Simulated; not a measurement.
A set of 12 reactions (group exchange), with CCSD(T)/CBS values in kJ/mol:

```json
{"reaction": "`C#CO[CH2][AlH][CH3]` + `BO` → `[CH3][AlH][BH]O` + `C#COC`", "ΔE": "63.9"}
{"reaction": "`[SiH3][NH][GeH3]` + CH₃OH → `O[CH2][GeH3]` + `N[SiH3]`", "ΔE": "35.6"}
{"reaction": "`CS[SiH](O)F` + CH₄ → `C[SiH](O)F` + CH₃SH", "ΔE": "63.6"}
{"reaction": "`CC(O)[O][AlH2]` + `CC` → `CCC(C)O` + `[OH][AlH2]`", "ΔE": "-17.3"}
{"reaction": "`F[SiH2]S[SiH](F)F` + `COCF` → `CO[SiH2]S[SiH](F)F` + `FCF`", "ΔE": "57.3"}
{"reaction": "`C[O][Sn]([F])([F])[O]C` + `CCCCC(C)(C)C` → `C[O][Sn]([F])([O]C)[C](C)(C)C` + `CCCCF`", "ΔE": "86.7"}
{"reaction": "`[GeH3][CH2][TeH]` + `C[CH2][AlH2]` → `[AlH2][CH2]C[TeH]` + `[CH3][GeH3]`", "ΔE": "-7.5"}
{"reaction": "`O[SiH](S)Cl` + `CNC=N` → `CN[SiH](S)Cl` + `N=CO`", "ΔE": "48.7"}
{"reaction": "`CC(C)[O][Ge][F]` + `[OH][MgH]` → `C[CH](C)[Mg][OH]` + `[OH][Ge][F]`", "ΔE": "-27.4"}
{"reaction": "`[SeH][SiH2][SeH]` + `FC1C[SiH2]1` → `FC1([SeH])C[SiH2]1` + `[SiH3][SeH]`", "ΔE": "97.1"}
{"reaction": "`OP[SiH2][SeH]` + `[AlH2][CH2]Cl` → `Cl[CH2][AlH][SeH]` + `OP[SiH3]`", "ΔE": "-72.2"}
{"reaction": "`C#COC(C)F` + `C#CNC` → `C#CCNC#C` + `CC(O)F`", "ΔE": "-84.7"}
```

Gas-phase electronic energies from the program, PBE0-D4/def2-TZVP geometries. CBS: MP2 limit from def2 TZ/QZ plus the TZ coupled-cluster correction, frozen cores. This one scheme is used for every species. DFT in def2-TZVPP. B3LYP here is the variant with VWN-RPA as its local correlation; programs differ in this. def2 core potentials past Kr. For Ge, Mg, Se, Sn, Te outer-core shells are correlated without core-valence functions, which leaves a few kJ/mol of doubt a bond. Scalar relativity is left out up to krypton. Each species was taken in one conformer, which may not be the lowest.

Task: Give the mean, mean absolute and largest difference (level minus CCSD(T)/CBS, kJ/mol) for: PBE-D4, PBE0-D4, B3LYP-D4, ωB97M-V, B2PLYP, PBE, HF/def2-TZVPP, SCS-MP2/def2-TZVPP, CCSD/def2-TZVPP, HF/def2-QZVPP, MP2/def2-QZVPP, SCS-MP2/def2-QZVPP, HF/CBS(def2), CCSD/CBS(def2). (Best estimate.)

Result: The calculation gave: 
| level | mean | mean absolute | largest |
| --- | --- | --- | --- |
| PBE-D4 | 0.2 | 5.4 | 14.4 |
| PBE0-D4 | 0.9 | 4.6 | 11.5 |
| B3LYP-D4 | 1.2 | 5.7 | -12.5 |
| ωB97M-V | 1.5 | 3.9 | 8.3 |
| B2PLYP | 0.7 | 3.0 | 9.0 |
| PBE | -0.5 | 5.5 | 14.8 |
| HF/def2-TZVPP | 3.5 | 8.6 | -20.6 |
| SCS-MP2/def2-TZVPP | 0.3 | 1.8 | 5.8 |
| CCSD/def2-TZVPP | -0.6 | 2.9 | -6.0 |
| HF/def2-QZVPP | 4.2 | 9.1 | -20.4 |
| MP2/def2-QZVPP | 0.6 | 3.0 | 8.4 |
| SCS-MP2/def2-QZVPP | 0.8 | 1.6 | 5.0 |
| HF/CBS(def2) | 4.3 | 9.2 | -20.3 |
| CCSD/CBS(def2) | -0.3 | 1.2 | -5.7 |

The largest T1 diagnostic in the set is 0.015, for `[OH][Ge][F]` (customary mark 0.02).

CCSD(T)/CBS is a level of theory with its own doubt, and the functionals carry their triple-zeta basis error, so these figures describe this set and don't rank the functionals.

Wall-clock times of runs on species here (4 to 26 atoms): PBE-D4/def2-TZVPP single point (48 runs), 0.3 to 11 s each on 2 to 6 threads, plus one NVIDIA H100 GPU for 5 of the runs; B3LYP-D4/def2-TZVPP single point (48 runs), 0.4 to 9.6 s each on 2 to 6 threads, plus one NVIDIA H100 GPU for 5 of the runs; wB97M-V/def2-TZVPP single point (48 runs), 0.9 to 25 s each on 2 to 6 threads, plus one NVIDIA H100 GPU for 5 of the runs; MP2/def2-QZVPP single point (37 runs), 3.6 to 53 s each on 2 to 6 threads, plus one NVIDIA H100 GPU for 5 of the runs; CCSD(T)/def2-QZVPP single point (11 runs), 4.8 s to 9.2 min each on 2 to 4 threads, plus one NVIDIA H100 GPU for one of the runs; PBE0-D4/def2-TZVP vibrational analysis (36 runs), 1.7 s to 3.9 min each on 2 to 4 threads, plus one NVIDIA H100 GPU for one of the runs. They ran on various AMD EPYC, Arm Neoverse and Intel Xeon processors (where recorded). Some hosts and some GPUs were shared, and the program was a development build.
